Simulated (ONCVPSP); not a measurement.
## Cutoff test, actinium, ONCV

Ac (Z = 89), optimised norm-conserving Vanderbilt (ONCV), made with ONCVPSP 4.0.1 (PBE, scalar-relativistic). Core [Xe] 4f14 5d10, reference 6s2 6p6 6d1 7s1.5 (charge +0.5). Waves: 6s+7s: rc 2.65 bohr, ncon 3, nbas 7, qcut 4.1 1/bohr, 3 projectors, debl 1.5 Ha; 6p: rc 3.30 bohr, ncon 4, nbas 7, qcut 4.8 1/bohr, 3 projectors, debl 0.5 Ha; 6d: rc 3.15 bohr, ncon 4, nbas 8, qcut 3 1/bohr, 2 projectors, debl 2.7 Ha; f scattering state at 0.2 Ha: rc 2.80 bohr, ncon 3, nbas 7, qcut 4.6 1/bohr, 2 projectors, debl 1.4 Ha. Local part: polynomial inside 1.90 bohr (lpopt 5, dvloc0 6 Ha). Core correction: Teter function, fcfact 3, rcfact 1.6.

In the p channel the program set the typed energies aside and used -0.841, 0.050, 0.550 Ha. In the f channel the program set the typed energies aside and used -0.097, 1.303 Ha.

Q: For each optimised wave give the share of its norm inside rc, the residual kinetic energy above qcut (Ha) and the cutoffs (Ha) for errors of 10, 1, 0.1 and 0.01 mHa per electron.

A:

| wave | norm inside rc | residual KE | 10 mHa | 1 mHa | 0.1 mHa | 0.01 mHa |
| --- | --- | --- | --- | --- | --- | --- |
| 6s | 0.965 | 9.6e-06 | 2.7 | 5.7 | 7.0 | 9.4 |
| 7s | 0.103 | 2.0e-05 | 1.9 | 5.7 | 7.3 | 10.9 |
| s projector 3 | 0.136 | 3.0e-04 | 5.3 | 7.4 | 10.5 | 22.2 |
| 6p | 0.961 | 2.2e-08 | 3.1 | 4.0 | 5.0 | 6.6 |
| p projector 2 | 0.059 | 3.5e-08 | 2.1 | 3.3 | 4.4 | 8.2 |
| p projector 3 | 0.233 | 5.6e-07 | 3.0 | 4.4 | 8.3 | 10.0 |
| 6d | 0.511 | 1.5e-04 | 2.7 | 3.7 | 5.0 | 11.5 |
| d projector 2 | 0.209 | 3.4e-02 | 5.1 | 6.2 | 9.0 | 21.2 |
| f projector 1 | 0.814 | 1.1e-03 | 8.9 | 11.8 | 32.8 | 73.5 |
| f projector 2 | 0.287 | 2.0e-02 | 12.2 | 34.6 | 57.8 | not reached |

The occupied waves need 5.7 Ha and 7.3 Ha for 1 and 0.1 mHa. The cutoffs count occupied waves only; projector 2 of the f channel, the hardest unoccupied one, needs 35 Ha at the loose tolerance.

Time and hardware: the ONCVPSP run behind this needed 6.3 s of wall time on one thread (processor not recorded).
